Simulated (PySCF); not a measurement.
ClGa, singlet, at a GFN2-xTB geometry (such geometries of metal compounds can be far from the true shape).

PySCF was given this input:
```python
from pyscf import gto, scf, dft, solvent

mol = gto.Mole()
mol.atom = '''
    Ga   -0.000000   -0.000000   -0.768265
    Cl    0.000000    0.000000    1.400953
'''
mol.basis = 'def2-svpd'
mol.charge = 0
mol.spin = 0
mol.verbose = 4
mol.build()

mf = dft.RKS(mol)
mf.xc = 'pbe0'
mf = mf.PCM()
mf.with_solvent.method = 'IEF-PCM'
mf.with_solvent.eps = 7.4257
mf.kernel()
```

Q: Predict the nuclear repulsion energy from PBE0/def2-SVPD, IEF-PCM(tetrahydrofuran) (PySCF).

A: 128.5608 Eh

Q: What HOMO-LUMO gap does PBE0/def2-SVPD, IEF-PCM(tetrahydrofuran) give?

A: 5.98 eV

Q: What HOMO energy does PBE0/def2-SVPD, IEF-PCM(tetrahydrofuran) give?

A: -7.23 eV

Q: Give the number of basis functions at the level PBE0/def2-SVPD, IEF-PCM(tetrahydrofuran).

A: 65
